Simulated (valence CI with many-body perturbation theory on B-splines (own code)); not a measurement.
# Rg LXXX: calculated level list

Calculated by relativistic CI+MBPT: four valence electrons over a frozen Dirac-Fock core [Ar] 3d10, a basis of 11 s, 11 p, 9 d, 7 f, 5 g, 2 h, 1 i functions for each j, with the one-electron correlation potential Σ1, the two-electron term Σ2, the three-electron term Σ3, Breit, model QED; selected CI, second order for the rest (own B-spline code, finite nucleus).

No measured spectrum was set against this ion. As an estimate, large intervals hold to a few tenths of a per cent, small ones and those within an open d or f shell to about a per cent. The start configuration was taken from a lighter ion of the sequence.

Levels 1 to 45 of 77, with energies above the lowest level, (4s^2 4p1/2^2) J=0. "Leading %" is the weight of the configuration and term that name the level; weights of strongly mixed levels are sums over their largest components and can fall short. In the jj column 3d3/2^4 stands for four electrons in 3d with j = 3/2. Lifetimes count E1, E2, E3, M1 and M2 decay at the calculated energies, and are blank where another channel may lead or the interval is too uncertain; long ones can be off by a factor of two.

```tsv
No.	Configuration	Term	J	E (eV)	Leading %	Second component	Lifetime	Leading jj
1	4s²4p²	³P	0	0.0	67	33 % 4s²4p² ¹S		4s^2 4p1/2^2 (100 %)
2	4s²4p²	³P	1	897.5	100		259 ps	4s^2 4p1/2 4p3/2 (100 %)
3	4s²4p²	¹D	2	904.3	66	34 % 4s²4p² ³P	972 ps	4s^2 4p1/2 4p3/2 (100 %)
4	4s4p³	³P°	2	1105.1	49	24 % 4s4p³ ⁵S°	10.8 ps	4s 4p1/2^2 4p3/2 (99 %)
5	4s4p³	¹P°	1	1129.2	30	28 % 4s4p³ ³D°	59.6 fs	4s 4p1/2^2 4p3/2 (94 %)
6	4s²4p4d	³F°	2	1188.3	75	20 % 4s²4p4d ¹D°	14.2 ps	4s^2 4p1/2 4d3/2 (100 %)
7	4s²4p4d	³D°	1	1223.2	48	30 % 4s²4p4d ¹P°	18.7 fs	4s^2 4p1/2 4d3/2 (94 %)
8	4s²4p4d	³P°	2	1369.4	48	35 % 4s²4p4d ³D°	419 fs	4s^2 4p1/2 4d5/2 (99 %)
9	4s²4p4d	³F°	3	1371.9	47	31 % 4s²4p4d ¹F°	503 fs	4s^2 4p1/2 4d5/2 (100 %)
10	4s4p²4d	³D	1	1398.2	48	34 % 4s4p²4d ⁵F	5.09 ps	4s 4p1/2^2 4d3/2 (100 %)
11	4s4p²4d	³D	2	1405.8	30	15 % 4s4p²4d ³F	4.86 ps	4s 4p1/2^2 4d3/2 (99 %)
12	4s4p²4d	³D	3	1574.8	39	16 % 4s4p²4d ⁵D	500 fs	4s 4p1/2^2 4d5/2 (99 %)
13	4s4p²4d	³D	2	1589.0	26	24 % 4s4p²4d ³F	461 fs	4s 4p1/2^2 4d5/2 (99 %)
14	4s²4p4f	³G	3	1674.2	73	19 % 4s²4p4f ¹F	654 fs	4s^2 4p1/2 4f5/2 (100 %)
15	4s²4p4f	³F	2	1686.3	45	32 % 4s²4p4f ¹D	678 fs	4s^2 4p1/2 4f5/2 (99 %)
16	4s²4p4f	³D	3	1734.2	53	30 % 4s²4p4f ³F	1.17 ps	4s^2 4p1/2 4f7/2 (99 %)
17	4s²4p4f	³G	4	1735.0	42	32 % 4s²4p4f ¹G	1.48 ps	4s^2 4p1/2 4f7/2 (100 %)
18	4s²4p²	³P	2	1808.5	66	34 % 4s²4p² ¹D	23.3 ps	4s^2 4p3/2^2 (99 %)
19	4s²4p²	¹S	0	1824.1	67	32 % 4s²4p² ³P	55.0 ps	4s^2 4p3/2^2 (99 %)
20	4s4p²4f	³F°	2	1884.8	46	31 % 4s4p²4f ⁵G°	529 fs	4s 4p1/2^2 4f5/2 (100 %)
21	4s4p²4f	³F°	3	1887.9	30	15 % 4s4p²4f ³G°	625 fs	4s 4p1/2^2 4f5/2 (99 %)
22	4s4p²4f	³F°	4	1941.3	40	17 % 4s4p²4f ⁵D°	1.34 ps	4s 4p1/2^2 4f7/2 (100 %)
23	4s4p²4f	³F°	3	1948.5	26	23 % 4s4p²4f ³G°	1.17 ps	4s 4p1/2^2 4f7/2 (99 %)
24	4s4p³	³D°	2	1992.5	50	48 % 4s4p³ ⁵S°	150 fs	4s 4p1/2 4p3/2^2 (98 %)
25	4s4p³	³D°	3	2009.7	98		177 fs	4s 4p1/2 4p3/2^2 (98 %)
26	4s4p³	³P°	0	2018.1	95	5 % 4s²4p4d ³P°	78.8 fs	4s 4p1/2 4p3/2^2 (95 %)
27	4s4p³	³P°	1	2033.5	36	24 % 4s4p³ ³S°	43.5 fs	4s 4p1/2 4p3/2^2 (96 %)
28	4s4p³	¹D°	2	2034.4	71	14 % 4s4p³ ³D°	33.8 fs	4s 4p1/2 4p3/2^2 (92 %)
29	4s4p³	³P°	1	2037.4	30	30 % 4s4p³ ³S°	27.8 fs	4s 4p1/2 4p3/2^2 (99 %)
30	4s²4p4d	³D°	2	2115.3	49	20 % 4s²4p4d ¹D°	20.9 fs	4s^2 4p3/2 4d3/2 (91 %)
31	4s²4p4d	³F°	3	2117.3	51	38 % 4s²4p4d ¹F°	32.7 fs	4s^2 4p3/2 4d3/2 (98 %)
32	4s²4p4d	³P°	0	2118.8	95	5 % 4s4p³ ³P°	26.3 fs	4s^2 4p3/2 4d3/2 (95 %)
33	4s²4p4d	³P°	1	2118.9	53	37 % 4s²4p4d ³D°	24.9 fs	4s^2 4p3/2 4d3/2 (95 %)
34	4p⁴	³P	2	2240.4	58	28 % 4p⁴ ¹D	42.6 fs	4p1/2^2 4p3/2^2 (86 %)
35	4p⁴	¹S	0	2255.3	55	28 % 4p⁴ ³P	43.8 fs	4p1/2^2 4p3/2^2 (83 %)
36	4s²4p4d	³F°	4	2259.9	99		97.8 ps	4s^2 4p3/2 4d5/2 (99 %)
37	4s²4p4d	¹D°	2	2270.5	44	43 % 4s²4p4d ³P°	644 fs	4s^2 4p3/2 4d5/2 (99 %)
38	4s4p²4d	⁵D	1	2278.8	48	24 % 4s4p²4d ⁵F	1.28 ps	4s 4p1/2 4p3/2 4d3/2 (100 %)
39	4s4p²4d	⁵D	0	2279.4	76	12 % 4s4p²4d ³P	272 fs	4s 4p1/2 4p3/2 4d3/2 (91 %)
40	4s4p²4d	⁵F	2	2279.9	42	16 % 4s4p²4d ³F	178 fs	4s 4p1/2 4p3/2 4d3/2 (94 %)
41	4s4p²4d	⁵F	3	2285.0	40	35 % 4s4p²4d ³F	788 fs	4s 4p1/2 4p3/2 4d3/2 (99 %)
42	4s²4p4d	³D°	3	2289.2	67	31 % 4s²4p4d ¹F°	247 fs	4s^2 4p3/2 4d5/2 (98 %)
43	4s²4p4d	¹P°	1	2295.8	61	27 % 4s²4p4d ³P°	366 fs	4s^2 4p3/2 4d5/2 (99 %)
44	4s4p²4d	³G	4	2300.4	34	22 % 4s4p²4d ¹G	5.21 ps	4s 4p1/2 4p3/2 4d3/2 (98 %)
45	4s4p²4d	³F	2	2312.7	61	11 % 4s4p²4d ³P	45.1 fs	4s 4p1/2 4p3/2 4d3/2 (96 %)
```

The ionisation energy to 4s²4p ²P°1/2 of the next ion comes out as 7441.4 eV. All 77 levels together are meant to be complete up to 2576.8 eV.

Time and hardware: the calculation behind this needed 3.5 min of wall time on one thread of Arm Neoverse V1. The host was shared, so the time is rough.
